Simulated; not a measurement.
Cost and result up the ladder for RhCp(isoprene) (C₁₀H₁₃Rh) (24 atoms). Charge 0, multiplicity 1. Geometry: PBE-D4/def2-SVP.

Cartesian coordinates in Å:
```
Rh 0.3322 -0.1646 0.2305
C -0.4935 -2.2088 -0.2543
C 0.1041 -2.2134 1.0639
C 1.4977 -1.9294 0.9238
C 1.7600 -1.7219 -0.4849
C 0.5374 -1.9319 -1.2079
H -1.5468 -2.4163 -0.4793
H -0.4215 -2.4149 2.0051
H 2.2348 -1.8793 1.7335
H 2.7388 -1.4965 -0.9260
H 0.4139 -1.8727 -2.2958
C -1.1054 1.0523 1.2266
C -0.9034 1.5163 -0.1273
C -1.9970 1.5813 -1.1590
C 0.4712 1.8208 -0.4574
C 1.4516 1.6178 0.5771
H -2.0846 0.5987 1.4563
H -1.6050 1.4240 -2.1841
H -2.7776 0.8203 -0.9603
H -2.4932 2.5764 -1.1344
H 0.7428 2.0500 -1.5019
H 2.5125 1.6139 0.2770
H -0.6466 1.5807 2.0800
H 1.2775 1.9970 1.5989
```

The program on 2 threads of AMD EPYC 7R13 on a shared host and a share (18 GiB) of an NVIDIA H100 80GB HBM3. Times are rough, and most runs start from the orbitals of an earlier one. PBE0-D4/def2-TZVP serves as the yardstick here, not as an exact answer. Differences are given only for rows in sets of like size (and for xTB, whose basis is part of the method), since another set adds its own error. Binding counts from free atoms at the same level (Rh quartet, C triplet, H doublet; other spins of the atoms weren't run), without zero-point energy or a counterpoise term.

In the def2 sets Rh takes a core potential; there is no spin–orbit coupling. LC-ωPBE has ω = 0.4 bohr⁻¹. Correlated methods freeze 10 core orbitals; core or outer-core shells of Rh are correlated, in sets that lack core-valence functions. The rows differ in basis, and correlated rows in double-zeta sets carry the largest basis error. Single mean-field runs in def2-TZVP are fitted with def2-universal-jkfit.

Correlated methods converge slowly with the basis, most of all in double-zeta sets.

```csv
level,functions,wall time,binding energy per atom (eV),difference from PBE0-D4/def2-TZVP (eV),remarks
PBE-D4/def2-SVP,236,1.6 s,4.82,–,–
PBE0-D4/def2-SVP,236,1.7 s,4.72,–,–
PBE-D4/def2-TZVP,428,2.1 s,4.77,0.11,–
BHLYP-D4/def2-TZVP,428,2.2 s,4.41,-0.25,–
MP2/def2-TZVP,428,2.6 s,4.66,-0.01,test for broken spin undecided
r2SCAN-D4/def2-TZVP,428,2.7 s,4.65,-0.02,–
r2SCANh-D4/def2-TZVP,428,2.7 s,4.61,-0.05,–
PBE0-D4/def2-TZVP (with forces),428,2.8 s,4.66,0.00,–
LC-ωPBE/def2-TZVP (with forces),428,3.4 s,4.60,-0.06,–
CCSD(T)/def2-SVP,236,6 s,4.46,–,test for broken spin undecided
```
